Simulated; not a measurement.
Starting geometry of a relaxation: Cl2H2O2Si2 (intended: SMILES Cl[Si]1(Cl)O[SiH2]O1), flat 2D drawing taken as the geometry.

```xyz
8

Cl     2.5398     1.3027     0.0000
Si     1.2371     0.0000     0.0000
Cl     2.5398    -1.3027     0.0000
O     -0.0657    -1.3027     0.0000
Si    -1.3684     0.0000     0.0000
O     -0.0657     1.3027     0.0000
H     -2.4084    -1.0400     0.0000
H     -2.4084     1.0400     0.0000
```
Charge 0, spin multiplicity 1.

Does this structure survive relaxation with PBE/def2-TZVP, restricted, and what comes out?

After 7 energy evaluations the energy has fallen by 59.9 kcal/mol and the intended bonds are there. The end point (C2v): saddle of order 2, 738i, 168i cm⁻¹. The lowest imaginary mode moves mainly H7, H8. The symmetry of the start probably held the run here.
Followed downhill from there, the structure relaxes by a further 88.5 kcal/mol and now the bonds are those of the previous point (now against before: Cl–Si 2.03 against 2.09 Å; sorted bond angles differing by up to 62°). The end point (C2v): minimum.

Final geometry:
Bond lengths (Å): Cl1–Si2 2.034, Si2–Cl3 2.034, Si2–O4 1.675, Si2–O6 1.675, O4–Si5 1.701, Si5–O6 1.701, Si5–H7 1.488, Si5–H8 1.488; angles (°): Cl1–Si2–Cl3 108.5, Cl1–Si2–O4 114.0, Cl1–Si2–O6 114.0, Cl3–Si2–O4 114.0, Cl3–Si2–O6 114.0, O4–Si2–O6 91.6, Si2–O4–Si5 89.3, O4–Si5–O6 89.8, O4–Si5–H7 113.3, O4–Si5–H8 113.2, O6–Si5–H7 113.2, O6–Si5–H8 113.3, H7–Si5–H8 112.2, Si2–O6–Si5 89.3.

Bonds are judged by distance (1.2 times the sum of covalent radii, 1.32 for bridging hydrogen, 1.5 where pieces are held stiffly; atoms across a flat four-ring of two O, N, S or halogen bridges, and doubly bridged s-block atoms, are not joined).
